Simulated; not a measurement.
Consider the ligand exchange at a Ga–Cl bond: `C[O][Ga]([NH2])[Cl]` + NH₃ → `C[O][Ga]([NH2])[NH2]` + HCl.

Calculated with an electronic-structure code (gas phase, PBE0-D4/def2-TZVP geometries, no zero-point term in ΔE). CCSD(T)/CBS is the MP2 limit (def2-TZVPP, def2-QZVPP) plus CCSD(T) − MP2 in def2-TZVPP, frozen cores. This one scheme is used for every species. Functionals use def2-TZVPP. B3LYP here is the variant with VWN-RPA as its local correlation; programs differ in this. For Ga outer-core shells are correlated without core-valence functions, which leaves a few kJ/mol of doubt a bond. Scalar relativity is left out up to krypton. One conformer a species, not always the lowest.

```csv
level,ΔE (kJ/mol),difference from CCSD(T)/CBS
PBE-D4,94.2,5.4
PBE0-D4,96.5,7.7
ωB97M-V,94.5,5.7
r2SCAN,97.4,8.6
PBE0,96.8,8.0
B3LYP,95.1,6.3
SCS-MP2/def2-TZVPP,91.1,2.3
CCSD/def2-TZVPP,90.3,1.5
HF/def2-QZVPP,103.3,14.5
MP2/def2-QZVPP,90.6,1.8
CCSD(T)/CBS,88.8,0
```

Largest T1 diagnostic among the species: 0.013.

In def2-TZVPP, CCSD(T) changes the Hartree–Fock value by −14.3 kJ/mol (the triples alone add −0.2 kJ/mol) and MP2 changes it by −12.7 kJ/mol.

CCSD(T)/CBS has its own doubt, a few kJ/mol and more with outer-core shells, so smaller differences from it don't rank the levels.

Wall-clock times of runs on species here (2 to 12 atoms): B97M-V/def2-TZVPP single point (3 runs), 0.7 to 24 s each on 2 to 4 threads; MP2/def2-QZVPP single point (2 runs), 9 to 75 s each on 2 to 4 threads, plus one NVIDIA H100 GPU for one of the runs. They ran on AMD EPYC 7R13 or Intel Xeon at 2.5 GHz (where recorded). Some hosts and some GPUs were shared, so the times are rough. The program was a development build.
